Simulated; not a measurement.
The mendelevium ion Md67+, configuration [Ar] 3d10 4s2 4p4.

All-electron calculation, scalar-relativistic Kohn-Sham, PBE, spin-polarised, spherical densities, finite nucleus; open shells are filled with parallel spins first (spin-orbit coupling, left out, can overturn this in heavy ions); Fermi nuclear charge, rms radius 5.89 fm (estimated from 0.836 A^(1/3) + 0.57 fm). Program: a radial shooting solver on a logarithmic mesh with Libxc functionals.

Energy parts (eV):
total: -860132.78
kinetic: 1080003.84
electron-nucleus: -2063375.35
Hartree: 133730.35
exchange-correlation: -10491.61

Orbitals (lengths in bohr, moments of r in powers of bohr; r(max) is where P^2 peaks):
orbital  occ.  eigenvalue (eV)       <r^4>    r(max)      <r>  <1/r>
1s up       1        -150536.6   1.170e-07  0.006776  0.01181  146.7
1s down     1        -150533.1   1.170e-07  0.006776  0.01181  146.7
2s up       1        -32655.55  0.00001514   0.04152  0.04944  34.71
2s down     1        -32653.60  0.00001514   0.04152  0.04944  34.71
2p up       3        -26985.76  0.00001529   0.03656  0.04741  27.31
2p down     3        -26982.93  0.00001530   0.03656  0.04741  27.31
3s up       1        -11464.96   0.0005001    0.1175   0.1263  12.86
3s down     1        -11462.10   0.0004997    0.1175   0.1262  12.86
3p up       3        -9902.518   0.0006272    0.1223   0.1318  10.83
3p down     3        -9899.328   0.0006262    0.1223   0.1318  10.83
3d up       5        -8787.690   0.0004729    0.1000   0.1199  9.923
3d down     5        -8784.707   0.0004719    0.1000   0.1199  9.925
4s up       1        -5574.217    0.006941    0.2483   0.2506  6.237
4s down     1        -5560.552    0.006943    0.2481   0.2506  6.242
4p up       3        -4993.385    0.008912    0.2641   0.2652  5.483
4p down     1        -4979.525    0.008929    0.2640   0.2653  5.483
4d up       0        -4548.665    0.008943    0.2585   0.2620  5.083
4d down     0        -4535.630    0.008957    0.2583   0.2620  5.085
5s up       0        -3281.508     0.05251    0.4368   0.4208  3.659
5s down     0        -3275.514     0.05268    0.4370   0.4211  3.655
5p up       0        -3009.060     0.06618    0.4641   0.4443  3.305
5p down     0        -3003.335     0.06641    0.4643   0.4446  3.303

The highest occupied level is 4p down at -4979.5 eV. For comparison, the ionisation energy in NIST's Atomic Spectra Database is 4890 eV (theoretical). In exact Kohn-Sham theory the highest level is minus the ionisation energy, but local and semilocal functionals leave it too shallow, through self-interaction and a potential that decays too fast; potentials with the right tail come closer. Summed over all electrons, <r^2> = 0.8077 bohr^2, which gives a Langevin (diamagnetic) susceptibility term of -0.64 x 10^-6 cm^3/mol.

Timing: the calculation behind this took 0.17 s of wall time on one thread (processor not recorded).
